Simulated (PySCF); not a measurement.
Species: 6-methylbenzo[b]thiophene, C9H8S.
Numbering: `[CH3:1][c:2]1[cH:3][cH:4][c:5]2[cH:6][cH:7][s:8][c:9]2[cH:10]1` (hydrogens: H11, H12, H13 on C1; H14 on C3; H15 on C4; H16 on C6; H17 on C7; H18 on C10)

Structure optimised with GFN2-xTB, isolated species.

**Question.** Give the optimised bond lengths and angles.

**Answer.** 
```csv
bond,length (pm)
C1–C2,149.9
C2–C3,140.0
C3–C4,137.6
C4–C5,139.5
C5–C6,142.7
C6–C7,134.8
C7–S8,173.4
S8–C9,174.2
C9–C10,138.5
C2–C10,138.4
C5–C9,140.7
"C1–H11, C1–H12, C1–H13",108.9
C3–H14,108.1
C4–H15,108.0
C6–H16,107.6
C7–H17,107.3
C10–H18,108.0
```

Bonds in one row agree within 1 pm and their mean is given. A selection of angles:
```csv
angle,degrees
C1–C2–C3,120.3
C1–C2–C10,120.3
C3–C2–C10,119.4
C2–C3–C4,121.7
C3–C4–C5,119.6
C4–C5–C6,129.7
C4–C5–C9,118.4
C6–C5–C9,111.9
C5–C6–C7,112.7
C6–C7–S8,113.6
C7–S8–C9,90.7
S8–C9–C10,127.0
C5–C9–S8,111.2
C5–C9–C10,121.8
C2–C10–C9,119.1
```

The 10 heavy atoms lie in one plane (0.004 Å rms). The 5-membered ring C5–C6–C7–S8–C9 has internal angles of 90.7° to 113.6° (sum 540°, against 540° for a flat polygon); it is planar, 0.00 Å rms from its mean plane, widest ring torsion 0°. The C–C distances run from 1.348 Å (C6–C7, aromatic) to 1.499 Å (C1–C2, drawn single), a spread of 0.151 Å. Of the pairs four or more bonds apart, H13···H14 is among the closest relative to their van der Waals radii: 2.44 Å, 102 % of the sum of Bondi's values. The 6-membered ring C2–C3–C4–C5–C9–C10 has internal angles of 118.4° to 121.8° (sum 720°, against 720° for a flat polygon); it is planar, 0.00 Å rms from its mean plane, widest ring torsion 0°.

Not checked by GFN2-xTB frequencies.

The numbers are calculated, not measured.

Run time: the PBE0/pcSseg-1 NMR shielding run behind this (18 atoms in its input) took 34 s (wall time) on one thread (processor not recorded).
